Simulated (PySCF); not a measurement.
**Distorted geometries of [Tl(NC)2]−**

[Tl(NC)2]− (singlet). PySCF 2.14.0, RKS r2SCAN, Tl def2-SVP with ECP60, N def2-SVP, C def2-SVP; non-relativistic Hamiltonian with scalar-relativistic core potentials where named; density fitting; no spin-orbit coupling. Relaxed geometry:

```xyz
5

Tl   -1.3394    0.1284    0.0000
N     0.2478   -0.0238    1.8018
C     0.5901   -0.0566    2.9335
N     0.2478   -0.0238   -1.8018
C     0.5901   -0.0566   -2.9335
```

Question: Order these distorted geometries by energy above the relaxed one, lowest first.
A.
```xyz
5

Tl   -1.3092    0.1260   -0.0072
N     0.1991   -0.0131    1.7925
C     0.5870   -0.0441    2.9087
N     0.2959    0.0179   -1.7714
C     0.5637   -0.1190   -2.9225
```
B.
```xyz
5

Tl   -1.3148    0.1201   -0.0272
N     0.2590   -0.0239    1.7830
C     0.6118   -0.0305    2.9398
N     0.2373   -0.0138   -1.7801
C     0.5432   -0.0842   -2.9155
```
C.
```xyz
5

Tl   -1.3214    0.1366   -0.0482
N     0.3108   -0.1443    1.8747
C     0.5422    0.0450    2.9149
N     0.1779    0.0066   -1.7958
C     0.6271   -0.0762   -2.9456
```

Answer: A (0.01 eV), B (0.05 eV), C (0.91 eV).

Question: Which forces (eV/Å) act in the one that lies 0.91 eV up?

Answer: 
```
Tl   -0.12  -0.03   0.80
N    -3.64  -2.56 -15.07
C     3.32   2.63  14.70
N     2.26  -0.37  -5.01
C    -1.83   0.34   4.57
```
Forces carry noise of the integration grid, about 0.01 to 0.03 eV/Å.

No frequency check is given that shows the relaxed geometry to be a minimum.

Time and hardware: 4 timed runs behind this (inputs of 5 atoms) took 2.8 to 70 s of wall time each, on 2 threads of Arm Neoverse V1. The hosts were shared, so the times are rough.
